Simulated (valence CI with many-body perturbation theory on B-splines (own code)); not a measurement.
**Db III in brief**

Method: valence CI with perturbative core correlation (CI+MBPT): three valence electrons over a frozen Dirac-Fock core [Rn] 5f14, a basis of 9 s, 9 p, 10 d, 8 f, 5 g, 3 h, 1 i functions for each j, with the one-electron correlation potential Σ1, the two-electron term Σ2, the three-electron term Σ3, Breit, model QED; selected CI, second order for the rest, scaled by the run's own slope (own B-spline code, finite nucleus).

No measured spectrum was set against this ion. As an estimate, terms of the open shell hold to 2 to 4 % of their energy, and close levels can change places; different configurations can be misplaced against each other by 1,000 to 8,000 cm⁻¹. Core correlation moves these levels by up to 11000 cm⁻¹, and in measured spectra 5 to 20 % of such shifts remained as error; rates that hang on mixing are uncertain with them.

Names give the largest LS component (configuration and term), which can be under half, so a name can repeat, a term be missing and a line seem to break the LS rules; names also repeat where a configuration has a term twice.

Rates and lifetimes use the calculated energies. Strong lines usually hold to 10 to 20 %, long lifetimes can be off by a factor of two.

Problem. What is the ground level?

Solution. 6d.7s2 2D_3/2, composition 44 % 6d.7s2 2D + 29 % 6d2.7s 4F + 17 % 6d2.7s 2D, g = 0.687.

Problem. Where does the other parity begin?

Solution. At 6d.7s.7p 4F°_3/2, 40949 cm⁻¹.

Problem. What is the ionisation energy?

Solution. 24.646 eV; NIST lists 23.1 ± 1.6 eV (theoretical).

Problem. How well does LS coupling describe the low levels?

Solution. Among the lowest 20 levels the leading LS term, summed over configurations, holds 65 % on average. For single configurations the figures are 56 % in LS and 59 % in jj coupling. Terms mix most in the J = 7/2 level at 29539 cm⁻¹, where the leading one holds 41 %.

Problem. What are the static dipole polarisabilities of the lowest levels?

Solution. 6d.7s2 2D_3/2 28.6 (tensor 0.45); 6d2.7s 4F_3/2 27.4 (tensor 0.12); 6d2.7s 4F_5/2 26.4 (tensor 0.13); 6d.7s2 2D_5/2 27.5 (tensor 0.76) bohr³, of which the core gives 3.69.

Problem. Name the longest-lived excited levels whose lifetime is computed, and their main decay.

Solution. 6d2.7s 4P_1/2 at 13765 cm⁻¹ lives 6.88 s, mostly by E2 to 6d2.7s 4F_3/2; 6d2.7s 4F_3/2 at 4095 cm⁻¹ lives 4.80 s, mostly by M1 to 6d.7s2 2D_3/2.

Problem. Among levels below 74232 cm⁻¹, which E1 lines absorb most strongly from the ground level?

Solution. to 6d2.7p 4D°_1/2 at 138.7 nm, f = 0.287; to 6d2.7p 4F°_3/2 at 140.6 nm, f = 0.245; to 6d.7s.7p 4F°_5/2 at 234.2 nm, f = 0.242.

Timing: the run behind this took 3.9 min on one thread of Intel Xeon at 2.3 GHz. The host was shared, so the time is rough.
